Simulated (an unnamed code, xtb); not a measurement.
One start, two levels: C3H10Si, drawn as C[SiH](C)C.

```xyz
14

C      0.9570    -1.4801    -0.0617
C      0.6671     1.4959    -0.6539
C     -1.4495     0.0584     1.0029
Si    -0.2572    -0.1093    -0.4233
H      0.4071    -2.4338     0.0749
H      1.6651    -1.5793    -0.9098
H      1.5194    -1.2410     0.8641
H      1.3753     1.3958    -1.5017
H     -0.0550     2.3102    -0.8689
H      1.2294     1.7348     0.2720
H     -0.8870     0.2974     1.9288
H     -2.1709     0.8730     0.7874
H     -1.9986    -0.8958     1.1393
H     -1.0024    -0.4259    -1.6502
```
Charge 0, spin multiplicity 1.

With GFN2-xTB (xtb) the first stationary point (minimum) lies 4.25 kcal/mol below the start; the intended bonds are there; point group C3v.

### Question
What does PBE0/def2-TZVP, restricted in the unnamed code give from the same start?

### Answer
The same connectivity: the first stationary point (minimum) lies 1.82 kcal/mol below the start; the intended bonds are there; point group C3v.
Distances (Å): C1–Si4 1.875, C1–H5 1.093, C1–H6 1.093, C1–H7 1.094, C2–Si4 1.875, C2–H8 1.093, C2–H9 1.093, C2–H10 1.094, C3–Si4 1.875, C3–H11 1.094, C3–H12 1.093, C3–H13 1.093, Si4–H14 1.495; angles (°): Si4–C1–H5 111.1, Si4–C1–H6 111.1, Si4–C1–H7 111.0, H5–C1–H6 107.8, H5–C1–H7 107.8, H6–C1–H7 107.8, Si4–C2–H8 111.1, Si4–C2–H9 111.1, Si4–C2–H10 111.0, H8–C2–H9 107.8, H8–C2–H10 107.8, H9–C2–H10 107.8, Si4–C3–H11 111.0, Si4–C3–H12 111.1 (the first ones only).  Bonds are judged by distance (1.2 times the sum of covalent radii, 1.32 for bridging hydrogen, 1.5 where pieces are held stiffly; atoms across a flat four-ring of two O, N, S or halogen bridges, and doubly bridged s-block atoms, are not joined).
